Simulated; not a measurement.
Results of a calculation; reference values are marked as such.
Neutral tennessine, 117 electrons, occupied as [Rn] 5f14 6d10 7s1.5 7p5 7d0.5 (fractional occupations, a model configuration).

Code: a radial shooting solver on a logarithmic mesh with Libxc functionals. Model: Dirac Kohn-Sham, RPBE, spin-unpolarised, spherical densities, point nucleus; open shells are shared between the two j in proportion to 2j + 1.

Energy parts (eV):
part                       energy
total                 -1465099.48
kinetic                2315581.06
electron-nucleus      -4269090.96
Hartree                 509621.94
exchange-correlation    -21211.51

Orbitals (lengths in bohr, moments of r in powers of bohr; r(max) is where P^2 peaks):
orbital     occ.  eigenvalue (eV)    r(max)  small-component weight
1s1/2          2        -219146.9  0.004490                2.37e-01
2s1/2          2        -45623.86   0.03120                5.92e-02
2p1/2          2        -44172.60   0.01965                5.92e-02
2p3/2          4        -29990.13   0.03281                4.26e-02
3s1/2          2        -12348.67   0.09106                2.07e-02
3p1/2          2        -11725.45   0.08270                2.07e-02
3p3/2          4        -8262.720    0.1080                1.57e-02
3d3/2          4        -7442.166   0.08130                1.56e-02
3d5/2          6        -6895.115   0.08723                1.47e-02
4s1/2          2        -3618.954    0.2026                8.16e-03
4p1/2          2        -3327.434    0.1974                8.03e-03
4p3/2          4        -2325.670    0.2433                6.13e-03
4d3/2          4        -1922.235    0.2293                5.89e-03
4d5/2          6        -1771.394    0.2405                5.53e-03
4f5/2          6        -1243.961    0.1953                5.17e-03
4f7/2          8        -1198.942    0.2000                5.02e-03
5s1/2          2        -993.1478    0.4018                3.17e-03
5p1/2          2        -863.5675    0.4054                3.04e-03
5p3/2          4        -567.4847    0.4898                2.26e-03
5d3/2          4        -393.6237    0.5025                2.01e-03
5d5/2          6        -353.7982    0.5248                1.87e-03
6s1/2          2        -210.4230    0.7807                1.03e-03
6p1/2          2        -161.5410    0.8152                9.18e-04
5f5/2          6        -145.6559    0.5518                1.44e-03
5f7/2          8        -136.5313    0.5634                1.39e-03
6p3/2          4         -92.2829     1.003                6.06e-04
6d3/2          4         -37.3558     1.149                4.13e-04
6d5/2          6         -31.0886     1.213                3.65e-04
7s1/2        1.5         -27.6474     1.663                2.14e-04
7p1/2    1.66667         -15.3810     1.872                1.54e-04
7p3/2    3.33333          -6.9005     2.512                7.56e-05
7d3/2        0.2          -0.4384     6.921                4.91e-06
7d5/2        0.3          -0.3993     10.32                3.55e-06

The highest occupied level is 7d5/2 at -0.399 eV. The density falls to 0.001 e/bohr^3 at r = 4.81 bohr. Summed over all electrons, <r^2> = 167.7 bohr^2, which gives a Langevin (diamagnetic) susceptibility term of -133 x 10^-6 cm^3/mol.

The calculation behind this took 0.4 s of wall time on one thread (processor not recorded).
